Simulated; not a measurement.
# Molecular dynamics of Cl$_{3}$GeHO

The input (input.yaml):

```yaml
crystal:
  periodic: [false, false, false]
  atoms:
    - { symbol: Ge, position_ang: [-0.017154, -0.028756, -0.021326] }
    - { symbol: O, position_ang: [-0.007404, -0.0817, 1.705123] }
    - { symbol: H, position_ang: [-0.835798, -0.147978, 2.158371] }
    - { symbol: Cl, position_ang: [2.001855, 0.00765, -0.657742] }
    - { symbol: Cl, position_ang: [-1.037225, 1.70885, -0.713102] }
    - { symbol: Cl, position_ang: [-1.011475, -1.739466, -0.812124] }
basis:
  gaussian: { orbitals: def2-SVP }
hamiltonian:
  xc: hf
md:
  timestep: 0.5
  n_steps: 250
  ensemble: nvt_nose_hoover
  temperature: 700.0
  initial_velocities: maxwell_boltzmann
  seed: 160299
  nose_hoover: { tau: 20.0, chain_length: 5 }
```

Command:

```bash
$ dft run input.yaml --threads 2 --pin off --max-ram 3072MiB --backend cpu --events-out ev --progress --plain --runs-dir out
```

It starts from a relaxed structure.

Output, in part (one step line in 5, the closing report, with atoms numbered from 0):

```
md step     0: t =     0.00 fs  T =   700.0 K  F+E_penalty+E_count = -96021.22876504 eV  E_kin = 0.361928 eV  conserved = -96020.86683704 eV  (34 SCF iters)
md step     5: t =     2.50 fs  T =   448.1 K  F+E_penalty+E_count = -96021.09410740 eV  E_kin = 0.231683 eV  conserved = -96020.86290778 eV  (35 SCF iters)
md step    10: t =     5.00 fs  T =   540.5 K  F+E_penalty+E_count = -96021.14225278 eV  E_kin = 0.279439 eV  conserved = -96020.86624896 eV  (35 SCF iters)
md step    15: t =     7.50 fs  T =   459.8 K  F+E_penalty+E_count = -96021.09645858 eV  E_kin = 0.237721 eV  conserved = -96020.86631492 eV  (35 SCF iters)
md step    20: t =    10.00 fs  T =   239.3 K  F+E_penalty+E_count = -96020.97205368 eV  E_kin = 0.123725 eV  conserved = -96020.86254802 eV  (35 SCF iters)
md step    25: t =    12.50 fs  T =   523.6 K  F+E_penalty+E_count = -96021.11287392 eV  E_kin = 0.270703 eV  conserved = -96020.86682318 eV  (35 SCF iters)
md step    30: t =    15.00 fs  T =   504.7 K  F+E_penalty+E_count = -96021.08464222 eV  E_kin = 0.260931 eV  conserved = -96020.86438780 eV  (35 SCF iters)
md step    35: t =    17.50 fs  T =   511.9 K  F+E_penalty+E_count = -96021.06043955 eV  E_kin = 0.264650 eV  conserved = -96020.86291461 eV  (35 SCF iters)
md step    40: t =    20.00 fs  T =   713.6 K  F+E_penalty+E_count = -96021.13955438 eV  E_kin = 0.368964 eV  conserved = -96020.86584812 eV  (35 SCF iters)
md step    45: t =    22.50 fs  T =   481.4 K  F+E_penalty+E_count = -96020.97931330 eV  E_kin = 0.248885 eV  conserved = -96020.86100621 eV  (35 SCF iters)
md step    50: t =    25.00 fs  T =   541.3 K  F+E_penalty+E_count = -96020.97363665 eV  E_kin = 0.279880 eV  conserved = -96020.86359642 eV  (35 SCF iters)
md step    55: t =    27.50 fs  T =   463.5 K  F+E_penalty+E_count = -96020.90468095 eV  E_kin = 0.239628 eV  conserved = -96020.86320610 eV  (35 SCF iters)
md step    60: t =    30.00 fs  T =   349.8 K  F+E_penalty+E_count = -96020.80138756 eV  E_kin = 0.180858 eV  conserved = -96020.85985782 eV  (35 SCF iters)
md step    65: t =    32.50 fs  T =   665.2 K  F+E_penalty+E_count = -96020.92924131 eV  E_kin = 0.343915 eV  conserved = -96020.86523727 eV  (36 SCF iters)
md step    70: t =    35.00 fs  T =   468.4 K  F+E_penalty+E_count = -96020.78627449 eV  E_kin = 0.242160 eV  conserved = -96020.86030042 eV  (35 SCF iters)
md step    75: t =    37.50 fs  T =   885.9 K  F+E_penalty+E_count = -96020.95693003 eV  E_kin = 0.458022 eV  conserved = -96020.86454358 eV  (35 SCF iters)
md step    80: t =    40.00 fs  T =  1171.3 K  F+E_penalty+E_count = -96021.06840732 eV  E_kin = 0.605620 eV  conserved = -96020.86693838 eV  (34 SCF iters)
md step    85: t =    42.50 fs  T =   773.1 K  F+E_penalty+E_count = -96020.82804508 eV  E_kin = 0.399727 eV  conserved = -96020.85905572 eV  (35 SCF iters)
md step    90: t =    45.00 fs  T =  1184.6 K  F+E_penalty+E_count = -96021.03529124 eV  E_kin = 0.612506 eV  conserved = -96020.86686084 eV  (35 SCF iters)
md step    95: t =    47.50 fs  T =   824.1 K  F+E_penalty+E_count = -96020.84094207 eV  E_kin = 0.426087 eV  conserved = -96020.86293230 eV  (34 SCF iters)
md step   100: t =    50.00 fs  T =   457.5 K  F+E_penalty+E_count = -96020.64744521 eV  E_kin = 0.236526 eV  conserved = -96020.85961028 eV  (35 SCF iters)
md step   105: t =    52.50 fs  T =   745.7 K  F+E_penalty+E_count = -96020.79884454 eV  E_kin = 0.385535 eV  conserved = -96020.86380762 eV  (35 SCF iters)
md step   110: t =    55.00 fs  T =   613.9 K  F+E_penalty+E_count = -96020.72044631 eV  E_kin = 0.317419 eV  conserved = -96020.85653873 eV  (34 SCF iters)
md step   115: t =    57.50 fs  T =   954.5 K  F+E_penalty+E_count = -96020.90115456 eV  E_kin = 0.493538 eV  conserved = -96020.86243993 eV  (35 SCF iters)
md step   120: t =    60.00 fs  T =   910.8 K  F+E_penalty+E_count = -96020.87935003 eV  E_kin = 0.470912 eV  conserved = -96020.86086994 eV  (35 SCF iters)
md step   125: t =    62.50 fs  T =   891.6 K  F+E_penalty+E_count = -96020.87731279 eV  E_kin = 0.460985 eV  conserved = -96020.85991210 eV  (35 SCF iters)
md step   130: t =    65.00 fs  T =  1019.7 K  F+E_penalty+E_count = -96020.96218140 eV  E_kin = 0.527226 eV  conserved = -96020.86588871 eV  (35 SCF iters)
md step   135: t =    67.50 fs  T =   428.9 K  F+E_penalty+E_count = -96020.66111739 eV  E_kin = 0.221753 eV  conserved = -96020.85918124 eV  (37 SCF iters)
md step   140: t =    70.00 fs  T =   717.7 K  F+E_penalty+E_count = -96020.82583873 eV  E_kin = 0.371063 eV  conserved = -96020.86607761 eV  (35 SCF iters)
md step   145: t =    72.50 fs  T =   676.4 K  F+E_penalty+E_count = -96020.81008020 eV  E_kin = 0.349730 eV  conserved = -96020.86596819 eV  (36 SCF iters)
md step   150: t =    75.00 fs  T =   341.8 K  F+E_penalty+E_count = -96020.63530920 eV  E_kin = 0.176716 eV  conserved = -96020.85932931 eV  (35 SCF iters)
md step   155: t =    77.50 fs  T =   873.6 K  F+E_penalty+E_count = -96020.91836867 eV  E_kin = 0.451694 eV  conserved = -96020.86593580 eV  (36 SCF iters)
md step   160: t =    80.00 fs  T =   740.4 K  F+E_penalty+E_count = -96020.84659532 eV  E_kin = 0.382828 eV  conserved = -96020.86027864 eV  (35 SCF iters)
md step   165: t =    82.50 fs  T =   828.6 K  F+E_penalty+E_count = -96020.89961436 eV  E_kin = 0.428395 eV  conserved = -96020.86118937 eV  (35 SCF iters)
md step   170: t =    85.00 fs  T =   972.4 K  F+E_penalty+E_count = -96020.98451787 eV  E_kin = 0.502793 eV  conserved = -96020.86312593 eV  (35 SCF iters)
md step   175: t =    87.50 fs  T =   660.9 K  F+E_penalty+E_count = -96020.83362547 eV  E_kin = 0.341710 eV  conserved = -96020.85740606 eV  (34 SCF iters)
md step   180: t =    90.00 fs  T =   769.4 K  F+E_penalty+E_count = -96020.91398275 eV  E_kin = 0.397834 eV  conserved = -96020.86404295 eV  (33 SCF iters)
md step   185: t =    92.50 fs  T =   485.3 K  F+E_penalty+E_count = -96020.77611898 eV  E_kin = 0.250930 eV  conserved = -96020.86084061 eV  (35 SCF iters)
md step   190: t =    95.00 fs  T =   605.1 K  F+E_penalty+E_count = -96020.85612526 eV  E_kin = 0.312877 eV  conserved = -96020.86168865 eV  (34 SCF iters)
md step   195: t =    97.50 fs  T =   960.2 K  F+E_penalty+E_count = -96021.06525499 eV  E_kin = 0.496479 eV  conserved = -96020.86662902 eV  (34 SCF iters)
md step   200: t =   100.00 fs  T =   690.5 K  F+E_penalty+E_count = -96020.94893393 eV  E_kin = 0.357004 eV  conserved = -96020.86057569 eV  (35 SCF iters)
md step   205: t =   102.50 fs  T =   978.8 K  F+E_penalty+E_count = -96021.14864232 eV  E_kin = 0.506096 eV  conserved = -96020.86626082 eV  (35 SCF iters)
md step   210: t =   105.00 fs  T =   865.2 K  F+E_penalty+E_count = -96021.14026774 eV  E_kin = 0.447345 eV  conserved = -96020.86640141 eV  (35 SCF iters)
md step   215: t =   107.50 fs  T =   428.4 K  F+E_penalty+E_count = -96020.96301281 eV  E_kin = 0.221519 eV  conserved = -96020.86146737 eV  (36 SCF iters)
md step   220: t =   110.00 fs  T =   586.0 K  F+E_penalty+E_count = -96021.09007240 eV  E_kin = 0.302987 eV  conserved = -96020.86659257 eV  (35 SCF iters)
md step   225: t =   112.50 fs  T =   332.1 K  F+E_penalty+E_count = -96020.98831392 eV  E_kin = 0.171729 eV  conserved = -96020.86332489 eV  (35 SCF iters)
md step   230: t =   115.00 fs  T =   278.2 K  F+E_penalty+E_count = -96020.99051605 eV  E_kin = 0.143816 eV  conserved = -96020.86333515 eV  (35 SCF iters)
md step   235: t =   117.50 fs  T =   425.5 K  F+E_penalty+E_count = -96021.08639042 eV  E_kin = 0.219987 eV  conserved = -96020.86545203 eV  (35 SCF iters)
md step   240: t =   120.00 fs  T =   307.1 K  F+E_penalty+E_count = -96021.04240041 eV  E_kin = 0.158779 eV  conserved = -96020.86206908 eV  (35 SCF iters)
md step   245: t =   122.50 fs  T =   474.3 K  F+E_penalty+E_count = -96021.14947959 eV  E_kin = 0.245235 eV  conserved = -96020.86524802 eV  (35 SCF iters)
md step   250: t =   125.00 fs  T =   427.8 K  F+E_penalty+E_count = -96021.13571103 eV  E_kin = 0.221178 eV  conserved = -96020.86443027 eV  (35 SCF iters)
Total energy: -96021.13571103 eV, -3528.7116519168 hartree
Atom 0 at    -0.020650    -0.016628    -0.029304 Å, force     0.039023    -0.643517    -0.160323 eV/Å
Atom 1 at    -0.033885    -0.176691     1.689290 Å, force    -2.178007     0.073188     1.136971 eV/Å
Atom 2 at    -0.929617    -0.268200     2.110649 Å, force     2.209747     0.199833    -0.983079 eV/Å
Atom 3 at     2.007667     0.059417    -0.658551 Å, force    -0.165971    -0.046525     0.047566 eV/Å
Atom 4 at    -1.021567     1.721916    -0.726937 Å, force    -0.086167     0.002450     0.037440 eV/Å
Atom 5 at    -1.011164    -1.782857    -0.772632 Å, force     0.181376     0.414570    -0.078575 eV/Å
Dipole moment:    -0.298234     0.044427     0.200209 e Å
```

The run went to its last step. The conserved energy stayed within 1.8 meV per atom of its start (net change 0.4 meV per atom), so the integration is sound. A run of 0.12 ps of so small a system gives no equilibrium averages.

The same pairs are bonded in the first frame and the last. Pairs count as bonded within 1.25 times the sum of covalent radii (0.12 Å more for H–H).

Last frame:

```xyz
6
Properties=species:S:1:pos:R:3
Ge -0.021 -0.017 -0.029
O -0.034 -0.177 1.689
H -0.930 -0.268 2.111
Cl 2.008 0.059 -0.659
Cl -1.022 1.722 -0.727
Cl -1.011 -1.783 -0.773
```

Run time: 5.8 min on 2 threads of Arm Neoverse V2 (shared host), peak memory 0.24 GiB.
